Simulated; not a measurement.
Results at the PBE0-D4/def2-TZVP geometry: size of the dipole moment (B3LYP/def2-TZVPP) 0.70 D; size of the dipole moment (PBE/def2-TZVPP) 0.84 D; size of the dipole moment (ωB97M-V/def2-TZVPP) 0.65 D.

Each molecule was computed in one conformer, which needn't be the lowest.

Q: Which molecule gave them?
A. `[CH2][Al]([CH3])[Br]`•
B. `C[O][Ga][Br]`•
C. `C[Si](N)N`•
D. `N#[C][Ge]([F])[F]`•

A: C. The others give `C[O][Ga][Br]`•: 2.81, 2.68, 2.85; `N#[C][Ge]([F])[F]`•: 2.65, 2.44, 2.73; `[CH2][Al]([CH3])[Br]`•: 2.16, 2.09, 2.21.

B3LYP here is the variant with VWN-RPA as its local correlation; programs differ in this.

Wall times of runs on species here: PBE0-D4/def2-TZVP vibrational analysis (4 runs), 1.9 to 3 min each. They ran on 2 to 4 threads of Arm Neoverse V2 or Intel Xeon Platinum 8488C (where recorded). Some shared hosts; development build.
